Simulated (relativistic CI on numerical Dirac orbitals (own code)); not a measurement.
# Electric-dipole lines of Bh82+

Method of calculation: Dirac-Coulomb-Breit CI, KLI orbitals optimised for each configuration, model QED (radiative potential, 1s self-energy scaled to tabulated hydrogen-like ionisation energies), unscaled Slater integrals (own radial code, finite nucleus).

Configurations in the expansion (outside the closed core [Ne]): 3s2 3p6 3d7, 3s2 3p5 3d8, 3s2 3p4 3d9, 3s 3p6 3d8, 3p6 3d9, 3s 3p5 3d9, 3s2 3p6 3d6 4s, 3s2 3p6 3d6 4p, 3s2 3p4 3d8 4s, 3s2 3p6 3d6 4d, 3s2 3p5 3d7 4s, 3s2 3p6 3d6 4f, 3s2 3p4 3d8 4p, 3s2 3p6 3d5 4s2, 3s2 3p5 3d7 4p, 3s2 3p6 3d6 5s. Levels of other configurations are missing.

```
λ vac (nm)                      Lower                          Upper   A (s⁻¹)  E lower (eV)  E upper (eV)
   0.25688     3s2 3p6 3d7 4F_9/2 [1]  3s2 3p5 3d7 4s 4G°_11/2 [199]  1.21e+14          0.00       4826.61
   0.25714     3s2 3p6 3d7 4F_9/2 [1]  3s2 3p5 3d7 4s 4G°_11/2 [198]  7.46e+13          0.00       4821.60
   0.27698     3s2 3p6 3d7 2D_5/2 [3]   3s2 3p6 3d6 4p 2F°_7/2 [157]  5.56e+13         36.35       4512.69
   0.27732     3s2 3p6 3d7 4F_9/2 [1]  3s2 3p6 3d6 4p 2H°_11/2 [142]  6.76e+13          0.00       4470.81
   0.27741     3s2 3p6 3d7 4F_9/2 [1]   3s2 3p6 3d6 4p 4F°_9/2 [141]  6.08e+13          0.00       4469.37
   0.27787     3s2 3p6 3d7 4F_9/2 [1]   3s2 3p6 3d6 4p 4D°_7/2 [136]  5.13e+13          0.00       4461.95
   0.44570   3s2 3p5 3d8 2G°_7/2 [45]       3s2 3p4 3d9 2D_5/2 [165]  1.50e+14       1792.37       4574.13
   0.44646    3s2 3p6 3d7 4F_5/2 [13]       3s2 3p5 3d8 2D°_5/2 [71]  5.89e+13        789.71       3566.78
   0.44698    3s2 3p6 3d7 2H_9/2 [15]       3s2 3p5 3d8 2F°_7/2 [72]  9.32e+13        801.27       3575.08
   0.44902    3s2 3p6 3d7 2G_7/2 [16]       3s2 3p5 3d8 2D°_5/2 [71]  8.24e+13        805.54       3566.78
   0.44938   3s2 3p5 3d8 2G°_9/2 [40]       3s2 3p4 3d9 2F_7/2 [104]  1.17e+14       1420.86       4179.89
   0.44993     3s2 3p6 3d7 4F_9/2 [5]       3s2 3p5 3d8 2G°_9/2 [61]  4.21e+13        397.69       3153.32
   0.45056     3s2 3p6 3d7 4P_3/2 [6]       3s2 3p5 3d8 2P°_3/2 [62]  4.88e+13        407.33       3159.10
   0.45066    3s2 3p6 3d7 2D_3/2 [28]       3s2 3p5 3d8 2D°_3/2 [86]  1.40e+14       1200.71       3951.91
   0.45082     3s2 3p6 3d7 4F_7/2 [4]       3s2 3p5 3d8 4D°_7/2 [60]  3.94e+13        389.76       3139.93
   0.45090  3s2 3p5 3d8 2H°_11/2 [33]       3s2 3p4 3d9 2G_9/2 [100]  1.39e+14       1386.90       4136.63
   0.45194    3s2 3p6 3d7 2H_11/2 [7]       3s2 3p5 3d8 2G°_9/2 [61]  9.52e+13        409.95       3153.32
   0.45213     3s2 3p6 3d7 4F_9/2 [5]       3s2 3p5 3d8 4D°_7/2 [60]  3.90e+13        397.69       3139.93
   0.45231    3s2 3p6 3d7 2F_7/2 [10]       3s2 3p5 3d8 2F°_5/2 [63]  7.71e+13        425.29       3166.45
   0.45299    3s2 3p6 3d7 2D_3/2 [12]       3s2 3p5 3d8 2P°_1/2 [64]  1.27e+14        463.53       3200.57
   0.45437     3s2 3p6 3d7 4P_5/2 [8]       3s2 3p5 3d8 4D°_7/2 [60]  4.77e+13        411.24       3139.93
   0.45482    3s2 3p6 3d7 2D_5/2 [18]       3s2 3p5 3d8 2F°_7/2 [72]  4.82e+13        849.09       3575.08
   0.45525    3s2 3p6 3d7 2H_9/2 [15]       3s2 3p5 3d8 2H°_9/2 [69]  5.66e+13        801.27       3524.71
   0.47458    3s2 3p4 3d9 4F_9/2 [50]       3s 3p5 3d9 2F°_7/2 [166]  1.16e+14       1973.01       4585.54
   0.47660   3s2 3p5 3d8 4F°_9/2 [22]         3s 3p6 3d8 2F_7/2 [75]  4.43e+13        986.00       3587.41
   0.47678   3s2 3p5 3d8 2F°_7/2 [21]         3s 3p6 3d8 2D_5/2 [73]  8.04e+13        978.40       3578.87
   0.47707  3s2 3p5 3d8 4G°_11/2 [19]         3s 3p6 3d8 4F_9/2 [70]  1.02e+14        956.15       3555.05
   0.47813   3s2 3p5 3d8 4G°_9/2 [29]         3s 3p6 3d8 4F_7/2 [84]  8.62e+13       1357.09       3950.21
   0.47972  3s2 3p5 3d8 2H°_11/2 [33]         3s 3p6 3d8 2G_9/2 [89]  6.18e+13       1386.90       3971.42
   0.48261   3s2 3p5 3d8 4F°_9/2 [22]         3s 3p6 3d8 4F_9/2 [70]  4.69e+13        986.00       3555.05
   0.48975    3s2 3p4 3d9 4F_9/2 [50]       3s 3p5 3d9 4F°_9/2 [149]  6.48e+13       1973.01       4504.58
    1.2041     3s2 3p6 3d7 4F_9/2 [1]       3s2 3p5 3d8 2F°_7/2 [24]  1.08e+13          0.00       1029.72
    1.2126     3s2 3p6 3d7 4F_7/2 [4]       3s2 3p5 3d8 2D°_5/2 [37]  5.32e+12        389.76       1412.21
    1.2177     3s2 3p6 3d7 4F_9/2 [5]       3s2 3p5 3d8 2G°_7/2 [38]  8.66e+12        397.69       1415.89
    1.2227     3s2 3p6 3d7 2D_5/2 [3]       3s2 3p5 3d8 2P°_3/2 [27]  8.05e+12         36.35       1050.37
    1.2265    3s2 3p6 3d7 2H_11/2 [7]       3s2 3p5 3d8 2G°_9/2 [40]  8.75e+12        409.95       1420.86
    1.2277   3s2 3p5 3d8 2F°_7/2 [24]        3s2 3p4 3d9 2D_5/2 [54]  1.38e+13       1029.72       2039.61
    1.2282     3s2 3p6 3d7 4P_5/2 [8]       3s2 3p5 3d8 4S°_3/2 [39]  8.64e+12        411.24       1420.72
    1.2421     3s2 3p6 3d7 2D_5/2 [3]       3s2 3p5 3d8 2D°_5/2 [26]  5.52e+12         36.35       1034.52
    1.2510    3s2 3p6 3d7 2H_9/2 [15]       3s2 3p5 3d8 2G°_7/2 [45]  5.89e+12        801.27       1792.37
    1.2562   3s2 3p5 3d8 4F°_9/2 [22]        3s2 3p4 3d9 4F_9/2 [50]  5.38e+12        986.00       1973.01
    1.2574     3s2 3p6 3d7 4F_9/2 [1]       3s2 3p5 3d8 4F°_9/2 [22]  5.45e+12          0.00        986.00
    1.2691    3s2 3p6 3d7 2H_11/2 [7]      3s2 3p5 3d8 2H°_11/2 [33]  2.23e+12        409.95       1386.90
    1.2696     3s2 3p6 3d7 4F_7/2 [4]       3s2 3p5 3d8 4F°_7/2 [30]  2.45e+12        389.76       1366.32
    1.2775    3s2 3p6 3d7 2F_7/2 [10]       3s2 3p5 3d8 2G°_7/2 [36]  3.69e+12        425.29       1395.83
```

Terms are leading LS components. Brackets give the number of a level in order of energy, since labels repeat. The list gives strong lines, with weight on those to low levels, without lines whose two gauges differ by over a factor of 2.5, among the lowest 200 of 2739 levels, so that lines to higher ones, which can be the strongest, are missing. Levels whose partners in the same complex of configurations lie outside the list can be far off, and so can their lines. Rates are taken at the computed energies, electric ones in the length gauge.

At this charge energies of transitions that change n are usually good to better than 1 %, and those within a shell (Δn = 0) to a few per cent.

LS names give the leading component of a level, which can be under half, so a name can repeat, a term be missing and a line seem to break the LS rules.

Timing: the calculation behind this took 2.3 s of wall time on one thread (processor not recorded).
